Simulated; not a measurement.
Input (B3LYP/def2-TZVPD):

Input:
```yaml
crystal:
  periodic: [false, false, false]
  atoms:
    - {symbol: C, position_ang: [-0.55982290, -0.38935176, -0.14055642]}
    - {symbol: C, position_ang: [0.69609575, -0.53485567, -0.05058747]}
    - {symbol: O, position_ang: [-0.12653497, 0.88358548, 0.18310703]}
    - {symbol: H, position_ang: [-1.54471547, -0.78451446, -0.32373956]}
    - {symbol: H, position_ang: [1.73935815, -0.73892478, 0.00574662]}
basis:
  gaussian:
    orbitals: def2-TZVPD
hamiltonian:
  xc: {name: B3LYP}
magnetization: {spin_polarized: true, initial_magnetization: 2}
```

Output:

```
Functional definition: B3LYP
integrals: 0.03 GiB planned
634 factors; their error is unknown
mean field: 0.46 GiB planned
mean field evaluation 1: about -4143.7297 eV, gradient 3.1e1 eV
mean field evaluation 2: about -4132.7836 eV, gradient 5.3e1 eV
mean field evaluation 4: about -4147.7805 eV, gradient 5.5e0 eV
mean field evaluation 8: about -4147.9318 eV, gradient 1.8e-1 eV
mean field evaluation 16: about -4147.9278 eV, gradient 2.9e-4 eV
mean field evaluation 32: about -4147.9335 eV, gradient 3.7e-1 eV
mean field -4147.93487689 eV, -152.4337951543 hartree, gradient 1.8e-6 eV, S^2 2.007669; 2 other end points of the search recorded, 0 dependent functions left out
reference -4147.93510173 eV, -152.4338034173 hartree; 12, 10 occupied and 120, 122 virtual orbitals, 634 factors
Total energy: -4147.93510173 eV, -152.4338034173 hartree
```
